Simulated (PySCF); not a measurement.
C2H5O (SMILES C[CH-]O), charge -1, singlet, at a GFN2-xTB geometry (in this run its highest filled SCF level lies above zero, so its values depend strongly on the basis, on diffuse functions most of all); MP2/STO-3G (PySCF).

Starting point, a job that works:

Input for PySCF:
```python
from pyscf import gto, scf, mp

mol = gto.Mole()
mol.atom = '''
    C     1.11701280   -0.45538201    0.16584940
    C     0.08054857    0.68537464    0.06351505
    O    -1.26679294    0.00053142   -0.21741353
    H    -1.54067912   -0.29799928    0.65522787
    H     0.27418481    1.16455386   -0.94448532
    H     2.12245125   -0.01877928    0.23543440
    H     0.95379974   -1.03911597    1.08571755
    H     1.13921864   -1.19286638   -0.66877288
'''
mol.basis = 'sto-3g'
mol.charge = -1
mol.verbose = 4
mol.build()

mf = scf.RHF(mol)
mf.kernel()

pt = mp.MP2(mf)
pt.kernel()
print('E(MP2) = %.10f' % pt.e_tot)
```

It converges to -151.40335 Eh.

Edit:
```diff
 mol.charge = -1
+mol.unit = 'Bohr'
 mol.build()
```

Task: What happens when this is run?

Result: unit='Bohr' was typed over coordinates in ångström. The run ends without an error, but with the wrong result: -144.94112 Eh against -151.40335 Eh for the correct input (6.46 Eh). Signs: nuclear repulsion 136.34 Eh in place of 72.15 Eh; MP2 correlation energy -0.0550 Eh in place of -0.1262 Eh.

Edit:
```diff
-    O    -1.26679294    0.00053142   -0.21741353
+O    -1,26679294    0.00053142   -0.21741353
```

Task: Predict the outcome of the edited job.

Result: A coordinate of atom 3 has a decimal comma. The run ends without an error, but with the wrong result: -151.03351 Eh against -151.40335 Eh for the correct input (232.1 kcal/mol). Signs: nuclear repulsion 34.52 Eh in place of 72.15 Eh; MP2 correlation energy -0.1369 Eh in place of -0.1262 Eh.

Edit:
```diff
-    O    -1.26679294    0.00053142   -0.21741353
+O    -1.26679294    0.00053142
```

Task: What does the program do after this edit?

Result: The z coordinate of atom 3 was lost. The program stops before any SCF cycle: `ValueError: Coordinates error in O    -1.26679294    0.00053142`.

Edit:
```diff
 mol.basis = 'sto-3g'
-mol.charge = -1
+mol.charge = 0
 mol.build()
```

Task: Predict the outcome of the edited job.

Result: The charge was typed as 0. The program stops before any SCF cycle: `RuntimeError: Electron number 25 and spin 0 are not consistent`.
